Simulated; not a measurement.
Reactions of AlFH$_{4}$OSi (`[F][AlH][O][SiH3]`).

Computed with an electronic-structure code on PBE0-D4/def2-TZVP structures; ΔE is electronic, products minus reactants. CCSD(T)/CBS is the MP2 limit (def2-TZVPP, def2-QZVPP) plus CCSD(T) − MP2 in def2-TZVPP, frozen cores. This one scheme is used for every species. Functionals use def2-TZVPP. No spin–orbit coupling; open shells (•) take unrestricted orbitals. For Ge, Se outer-core shells are correlated without core-valence functions, which leaves a few kJ/mol of doubt a bond. Scalar relativity is left out up to krypton. One conformer a species, not always the lowest. Close contacts that the SMILES don't draw, and that count in the energies: Al···F 1.96 Å in `[F][AlH][SiH2][SiH2][AlH2]`.

| reaction | r2SCAN-D4 (eV) | CCSD(T)/CBS(def2) (eV) |
| --- | --- | --- |
| `[F][AlH][O][SiH3]` + `[SiH3]`• → `[F][Al][O][SiH3]`• + SiH₄ | -0.30 | -0.29 |
| `[F][AlH][O][SiH3]` + `C[O][Ge]([F])([SH])[Cl]` → `C[O][Al]([F])[O][SiH3]` + `[F][GeH]([SH])[Cl]` | -0.85 | -0.83 |
| `[F][AlH][O][SiH3]` + CH₃SH → `C[S][AlH][F]` + silanol | 0.55 | 0.58 |
| `[F][AlH][O][SiH3]` + `C=[CH][Al]([F])[F]` → `[F][Al]([F])[SiH3]` + `C=C[O][AlH][F]` | 1.70 | 1.86 |
| `[F][AlH][O][SiH3]` + `O=C[SiH2][SiH2][AlH2]` → `[F][AlH][SiH2][SiH2][AlH2]` + `O=CO[SiH3]` | 0.35 | 0.51 |
| `[F][AlH][O][SiH3]` + H₂S → `[F][AlH][SH]` + silanol | 0.48 | 0.52 |
| `[F][AlH][O][SiH3]` + `CB(O)C=[Se]` → `[OH][Al]([F])[O][SiH3]` + `CBC=[Se]` | 0.10 | 0.17 |
| `[F][AlH][O][SiH3]` + `B[SiH](C)S` → `[BH2][AlH][O][SiH3]` + `C[SiH](F)S` | 0.58 | 0.58 |
| `[F][AlH][O][SiH3]` + ethane → `C[CH2][AlH][O][SiH3]` + H–F | 2.14 | 2.09 |

Largest T1 diagnostic: 0.018, for `CBC=[Se]`.

Wall-clock times of runs on species here (2 to 14 atoms): PBE0-D4/def2-TZVPP single point (27 runs), 0.15 to 8.5 s each on 2 to 4 threads, plus one NVIDIA H100 GPU for 2 of the runs; PBE0-D4/def2-TZVP vibrational analysis (23 runs), 1.2 s to 5.8 min each on 2 to 4 threads. They ran on various AMD EPYC, Arm Neoverse and Intel Xeon processors (where recorded). Some hosts and some GPUs were shared, so the times are rough. The program was a development build.
